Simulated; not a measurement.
ClIn (SMILES [Cl][In]), singlet, geometry from GFN2-xTB (such geometries of metal compounds can be far from the true shape) (core potentials on In); SVWN5/def2-SVP.

This input is right and runs as meant.

Here is a job for the program.
Input:
```yaml
crystal:
  periodic: [false, false, false]
  atoms:
    - {symbol: In, position_ang: [-0.00000000, -0.00000000, -0.61493004]}
    - {symbol: Cl, position_ang: [0.00000000, 0.00000000, 1.77244540]}
basis:
  gaussian:
    orbitals: def2-SVP
hamiltonian:
  xc: {name: SVWN5}
```

It converges to -648.46801 Eh.

Edit:
```diff
   atoms:
-    - {symbol: In, position_ang: [-0.00000000, -0.00000000, -0.61493004]}
+    - {symbol: In, position: [-0.00000000, -0.00000000, -0.61493004]}
```

### Question
What does the program do after this edit?

### Answer
position was typed without its unit. The program stops before any SCF cycle: `Error: invalid value for 'crystal.atoms': an atom of a molecule in open space has symbol and position_ang alone`.

Edit:
Input:
```diff
   gaussian:
-    orbitals: def2-SVP
+  orbitals: def2-SVP
 hamiltonian:
```

### Question
What does the program do after this edit?

### Answer
The block under gaussian lost its indent. The program stops before any SCF cycle: `Error: YAML parse error: error: line 7 column 11: 'gaussian:' is empty; name the basis at 'orbitals', or remove the key`.

Edit:
```diff
   xc: {name: SVWN5}
+total_charge: 1
```

### Question
Predict the outcome of the edited job.

### Answer
The charge was typed as 1. The run ends without an error, but with the wrong result: -648.11222 Eh against -648.46801 Eh for the correct input (223.3 kcal/mol). Signs: <S^2> 0.75 in place of 0.00.

Edit:
```diff
 crystal:
-  periodic: [false, false, false]
   atoms:
```

### Question
What happens when this is run?

### Answer
periodic was left out. The program stops before any SCF cycle: `Error: YAML parse error: error: line 2 column 3: crystal: missing field 'lattice' (a structure is typed as 'lattice' and 'atoms', a molecule's as 'atoms' in Å alone, or read from a run's directory, 'checkpoint')`.
